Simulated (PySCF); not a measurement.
In(H)2(F)(HOMe) (CH6FInO), SMILES CO.[F][InH2] (of its parts, which are bonded in the computed structure), neutral, multiplicity 1. Geometry optimised at r2SCAN-D4/def2-SVP. The def2 effective core potentials stand for the cores of In; spin–orbit coupling is left out.

Level of theory: r2SCAN-D4/def2-SVP in PySCF 2.14.0.

Harmonic wavenumbers (cm⁻¹): 104, 124, 137, 247, 278, 319, 425, 515, 582, 592, 914, 1073, 1150, 1176, 1413, 1462, 1472, 1488, 1820, 1848, 3016, 3112, 3156, 3263. Rotational constants (GHz): 6.185, 2.305, 1.835; symmetry number 1.

Question: Work out the zero-point energy and the ideal-gas rigid-rotor harmonic-oscillator thermochemistry at 298.15 K and 1 atm.

Answer: ZPE = ½ Σ hcν = ½ × 29685 cm⁻¹ = 177.55 kJ/mol. H − E(el) = 199.02 kJ/mol. Entropy in J/(mol K): translation 172.64, rotation 112.59, vibration 69.80, total 355.03. G − E(el) = 93.16 kJ/mol. Cp = 105.65 J/(mol K). Modes under 150 cm⁻¹ make the vibrational entropy uncertain.
